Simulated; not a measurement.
Molecule: CH$_{3}$BFO, net charge 0, doublet state. It need not be the lowest isomer of its formula. 
Geometry from a B3LYP-D3(BJ)/def2-TZVP optimisation:
```xyz
7

B      0.8706     0.0741    -0.5469
F      1.3337     0.5754     0.5946
O     -0.3754    -0.3452    -0.7356
C     -1.3966    -0.3106     0.2827
H     -1.0102     0.1009     1.2143
H     -2.2165     0.3038    -0.0847
H     -1.7469    -1.3288     0.4416
```
Charge 0, spin multiplicity 2.

Basis-set convergence of Hartree-Fock and MP2 correlation energies (hartree) with the program. Correlated levels leave the core frozen unless marked. UHF or UKS for open shells. Spin-orbit coupling is left out. Non-relativistic.

```
basis    functions       E(HF)  E(corr, MP2)
-------  ---------  ----------  ------------
cc-pVDZ         71  -238.64674      -0.57149
cc-pVTZ        162  -238.73240      -0.73098
cc-pVQZ        310  -238.75103      -0.78941
```

Extrapolating the two largest sets (X = 3 and 4) as X^-3: E(corr) = (64·(-0.78941) - 27·(-0.73098))/37 = -0.8320 Eh, an estimate of the basis-set limit. The largest set recovers 94.9 % of it, the smallest 68.7 %.
